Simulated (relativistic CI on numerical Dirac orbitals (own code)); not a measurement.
Ra⁶⁸⁺: computed level list

Computed by Dirac-Coulomb-Breit CI, KLI orbitals optimised for each configuration, model QED (radiative potential, 1s self-energy scaled to tabulated hydrogen-like ionisation energies), unscaled Slater integrals (own radial code, finite nucleus).

Configuration list (outside the closed core [Ne]): 3s²3p⁶3d², 3s²3p⁵3d³, 3s3p⁶3d³, 3s²3p⁶3d4s, 3s²3p⁶3d4p, 3s²3p⁶3d4d, 3s²3p⁵3d²4s, 3s²3p⁶3d4f, 3s²3p⁵3d²4p, 3s²3p⁵3d²4d, 3s²3p⁶4s², 3s3p⁶3d²4s, 3s²3p⁶4s4p, 3p⁶3d³4p, 3s3p⁶3d²4p, 3s²3p⁶3d5s, 3s²3p⁶3d5d, 3s²3p⁶3d5g, 3p⁶3d⁴, 3p⁵3d⁵, 3p⁵3d⁴4s, 3p⁶3d³4s, 3p⁵3d³4s², 3s²3p⁶4s4d, 3s²3p⁵4s²4d, 3s²3p⁶4p², 3s²3p⁵4s4p², 3s3p⁶3d4s², 3s3p⁶4s²4p, 3s3p⁶4s²4d. Double excitations out of closed p, d and f shells are left out; levels of such configurations are missing from the list, as are those of other unlisted configurations, and high levels can miss mixing partners. These lack a partner that the ground configuration has and come out too high: 3s²3p⁵3d²4p, 3s²3p⁵3d²4d.

The lowest level is 3s²3p⁶3d² ³F2, with 71 % of that term; Hund's rules for 3s²3p⁶3d² give ³F with J = 2, in agreement.

```csv
No.,Configuration,Term,J,E (Ry),%,Next component (%),Lifetime (s),jj configuration (%)
1,3s²3p⁶3d²,³F,2,0.0000,71,25 ¹D,,3d3/2^2 (100)
2,3s²3p⁶3d²,³P,0,2.2977,66,34 ¹S,2.88e-02,3d3/2^2 (100)
3,3s²3p⁶3d²,³F,3,12.1962,100,,2.34e-08,3d3/2 3d5/2 (100)
4,3s²3p⁶3d²,³P,2,13.1718,50,27 ¹D,5.01e-08,3d3/2 3d5/2 (100)
5,3s²3p⁶3d²,¹G,4,13.4809,75,25 ³F,4.13e-05,3d3/2 3d5/2 (100)
6,3s²3p⁶3d²,³P,1,13.6814,100,,3.92e-08,3d3/2 3d5/2 (100)
7,3s²3p⁶3d²,³F,4,25.1296,75,25 ¹G,1.80e-08,3d5/2^2 (100)
8,3s²3p⁵3d³,³D°,2,25.3307,28,17 ⁵F°,5.73e-11,3p3/2^3 3d3/2^3 (99)
9,3s²3p⁵3d³,⁵D°,1,25.9343,24,23 ³P°,3.58e-11,3p3/2^3 3d3/2^3 (97)
10,3s²3p⁶3d²,¹D,2,25.9759,47,46 ³P,1.74e-08,3d5/2^2 (100)
11,3s²3p⁵3d³,³P°,0,26.2116,49,43 ⁵D°,2.02e-08,3p3/2^3 3d3/2^3 (99)
12,3s²3p⁵3d³,³F°,3,26.2674,25,19 ³G°,1.30e-10,3p3/2^3 3d3/2^3 (99)
13,3s²3p⁶3d²,¹S,0,28.2630,66,34 ³P,1.35e-08,3d5/2^2 (100)
14,3s²3p⁵3d³,⁵F°,3,36.6322,38,22 ³D°,7.86e-11,3p3/2^3 3d3/2^2 3d5/2 (99)
15,3s²3p⁵3d³,⁵G°,4,37.1553,34,22 ³F°,1.46e-10,3p3/2^3 3d3/2^2 3d5/2 (99)
16,3s²3p⁵3d³,⁵S°,2,37.3164,24,23 ³P°,6.85e-11,3p3/2^3 3d3/2^2 3d5/2 (99)
17,3s²3p⁵3d³,⁵D°,2,37.6560,41,28 ³F°,2.68e-11,3p3/2^3 3d3/2^2 3d5/2 (98)
18,3s²3p⁵3d³,⁵D°,1,37.7726,40,34 ³D°,3.55e-11,3p3/2^3 3d3/2^2 3d5/2 (99)
19,3s²3p⁵3d³,³H°,6,37.8528,42,26 ³I°,2.96e-02,3p3/2^3 3d3/2^2 3d5/2 (100)
20,3s²3p⁵3d³,³G°,5,37.8855,33,33 ³H°,6.02e-11,3p3/2^3 3d3/2^2 3d5/2 (99)
21,3s²3p⁵3d³,³G°,3,38.0101,42,20 ³F°,6.73e-11,3p3/2^3 3d3/2^2 3d5/2 (99)
22,3s²3p⁵3d³,⁵D°,0,38.0160,40,39 ³P°,6.90e-11,3p3/2^3 3d3/2^2 3d5/2 (98)
23,3s²3p⁵3d³,³F°,4,38.0677,28,23 ³H°,5.78e-11,3p3/2^3 3d3/2^2 3d5/2 (99)
24,3s²3p⁵3d³,³G°,4,38.6403,36,22 ³F°,1.83e-10,3p3/2^3 3d3/2^2 3d5/2 (99)
25,3s²3p⁵3d³,³D°,2,38.8336,33,23 ⁵D°,7.24e-11,3p3/2^3 3d3/2^2 3d5/2 (99)
26,3s²3p⁵3d³,³S°,1,38.9240,32,25 ³P°,2.47e-11,3p3/2^3 3d3/2^2 3d5/2 (99)
27,3s²3p⁵3d³,³G°,3,38.9689,26,24 ³F°,4.10e-11,3p3/2^3 3d3/2^2 3d5/2 (98)
28,3s²3p⁵3d³,¹H°,5,39.3563,32,31 ³G°,1.67e-10,3p3/2^3 3d3/2^2 3d5/2 (99)
29,3s²3p⁵3d³,³F°,4,40.6160,44,21 ⁵D°,1.76e-10,3p3/2^3 3d3/2^2 3d5/2 (98)
30,3s²3p⁵3d³,³P°,2,40.9961,28,22 ³D°,3.71e-12,3p3/2^3 3d3/2^2 3d5/2 (98)
31,3s²3p⁵3d³,³D°,1,41.7532,44,16 ⁵F°,4.36e-13,3p3/2^3 3d3/2^2 3d5/2 (98)
32,3s²3p⁵3d³,³G°,3,41.7748,40,25 ¹F°,5.72e-13,3p3/2^3 3d3/2^2 3d5/2 (98)
33,3s²3p⁵3d³,³F°,2,41.9998,48,22 ¹D°,4.22e-13,3p3/2^3 3d3/2^2 3d5/2 (99)
34,3s²3p⁵3d³,³D°,3,42.0965,31,27 ³G°,9.97e-13,3p3/2^3 3d3/2^2 3d5/2 (99)
35,3s²3p⁵3d³,³D°,1,44.4939,38,31 ¹P°,3.36e-13,3p3/2^3 3d3/2^2 3d5/2 (98)
36,3s²3p⁵3d³,⁵F°,4,49.0198,33,23 ³G°,2.35e-10,3p3/2^3 3d3/2 3d5/2^2 (99)
37,3s²3p⁵3d³,⁵G°,5,49.4110,48,20 ⁵F°,4.47e-11,3p3/2^3 3d3/2 3d5/2^2 (99)
38,3s²3p⁵3d³,³D°,2,49.6835,31,29 ³F°,1.06e-10,3p3/2^3 3d3/2 3d5/2^2 (100)
39,3s²3p⁵3d³,⁵G°,6,49.7407,49,23 ³I°,2.42e-08,3p3/2^3 3d3/2 3d5/2^2 (99)
40,3s²3p⁵3d³,³I°,7,50.3498,100,,6.53e-08,3p3/2^3 3d3/2 3d5/2^2 (100)
41,3s²3p⁵3d³,³G°,3,50.4808,24,21 ¹F°,7.77e-12,3p3/2^3 3d3/2 3d5/2^2 (99)
42,3s²3p⁵3d³,³G°,5,50.4814,36,30 ³H°,6.11e-11,3p3/2^3 3d3/2 3d5/2^2 (99)
43,3s²3p⁵3d³,³F°,4,50.5709,29,26 ³G°,2.27e-11,3p3/2^3 3d3/2 3d5/2^2 (99)
44,3s²3p⁵3d³,³P°,1,50.5824,61,19 ⁵D°,3.37e-11,3p3/2^3 3d3/2 3d5/2^2 (99)
45,3s²3p⁵3d³,³D°,2,50.6260,32,15 ⁵P°,5.98e-12,3p3/2^3 3d3/2 3d5/2^2 (99)
```

Energies count from the lowest computed level; ° marks odd parity; lifetimes are radiative, by E1, M1, E2, M2, E3 decay to levels of this space only. Filled j subshells are mostly left out of the jj labels.

The mean weight of the leading LS term, summed over parents, in these 45 levels is 45 %, and that of the leading jj configuration (from the same eigenvectors) 99 %, so jj coupling describes them better and the LS labels are nominal.

At this charge energies of transitions that change n are usually good to better than 1 %, and those within a shell (Δn = 0) to a few per cent.

LS names give the leading component of a level, which can be under half, so a name can repeat, a term be missing and a line seem to break the LS rules.

Cost: the calculation behind this took 4.6 s (wall time) on one thread of Arm Neoverse N1. The host was shared with other jobs.
